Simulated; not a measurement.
The numbers below are computed, except where a source is named.
Species: Rf3+. Configuration: [Rn] 5f13 6d0.5 7s1.5 (fractional occupations, a model configuration).

Code: a radial shooting solver on a logarithmic mesh with Libxc functionals. Model: Dirac Kohn-Sham, LDA (Slater exchange, Perdew-Wang correlation), spin-unpolarised, spherical densities, point nucleus; open shells are shared between the two j in proportion to 2j + 1.

Energy parts (hartree):
| part | energy |
|---|---|
| total | -38757.6979 |
| kinetic | 51990.8240 |
| electron-nucleus | -104181.5947 |
| Hartree | 14019.5411 |
| exchange-correlation | -586.4684 |

Orbitals (lengths in bohr, moments of r in powers of bohr):
| orbital | occ. | eigenvalue (hartree) | <r^2> | small-component weight |
|---|---|---|---|---|
| 1s1/2 | 2 | -5795.642 | 0.0001801 | 1.72e-01 |
| 2s1/2 | 2 | -1138.130 | 0.002598 | 4.16e-02 |
| 2p1/2 | 2 | -1100.867 | 0.001735 | 4.17e-02 |
| 2p3/2 | 4 | -836.1718 | 0.002889 | 3.31e-02 |
| 3s1/2 | 2 | -299.0177 | 0.01699 | 1.45e-02 |
| 3p1/2 | 2 | -282.2651 | 0.01506 | 1.45e-02 |
| 3p3/2 | 4 | -219.3376 | 0.02107 | 1.19e-02 |
| 3d3/2 | 4 | -194.4914 | 0.01555 | 1.18e-02 |
| 3d5/2 | 6 | -182.8321 | 0.01711 | 1.12e-02 |
| 4s1/2 | 2 | -82.42238 | 0.07703 | 5.51e-03 |
| 4p1/2 | 2 | -74.65684 | 0.07572 | 5.40e-03 |
| 4p3/2 | 4 | -57.26412 | 0.1009 | 4.41e-03 |
| 4d3/2 | 4 | -45.47555 | 0.09722 | 4.19e-03 |
| 4d5/2 | 6 | -42.47607 | 0.1047 | 3.98e-03 |
| 4f5/2 | 6 | -26.93192 | 0.09263 | 3.63e-03 |
| 4f7/2 | 8 | -26.07929 | 0.09599 | 3.54e-03 |
| 5s1/2 | 2 | -20.57075 | 0.3078 | 1.99e-03 |
| 5p1/2 | 2 | -17.29848 | 0.3256 | 1.87e-03 |
| 5p3/2 | 4 | -12.60068 | 0.4341 | 1.48e-03 |
| 5d3/2 | 4 | -7.93094 | 0.5119 | 1.25e-03 |
| 5d5/2 | 6 | -7.24520 | 0.5545 | 1.17e-03 |
| 6s1/2 | 2 | -4.09552 | 1.416 | 5.11e-04 |
| 6p1/2 | 2 | -3.05957 | 1.702 | 4.25e-04 |
| 6p3/2 | 4 | -2.24513 | 2.438 | 2.96e-04 |
| 5f5/2 | 5.57143 | -1.98807 | 0.9686 | 7.19e-04 |
| 5f7/2 | 7.42857 | -1.87303 | 1.025 | 6.85e-04 |
| 6d3/2 | 0.2 | -1.12791 | 4.440 | 1.57e-04 |
| 7s1/2 | 1.5 | -1.10107 | 7.588 | 9.98e-05 |
| 6d5/2 | 0.3 | -1.06447 | 4.884 | 1.42e-04 |

The highest occupied level is 6d5/2 at -28.966 eV. Summed over all electrons, <r^2> = 54.50 bohr^2, which gives a Langevin (diamagnetic) susceptibility term of -43.2 x 10^-6 cm^3/mol. The density falls to 0.001 e/bohr^3 at r = 3.95 bohr.

Cost: the calculation behind this needed 0.26 s on one thread (processor not recorded).
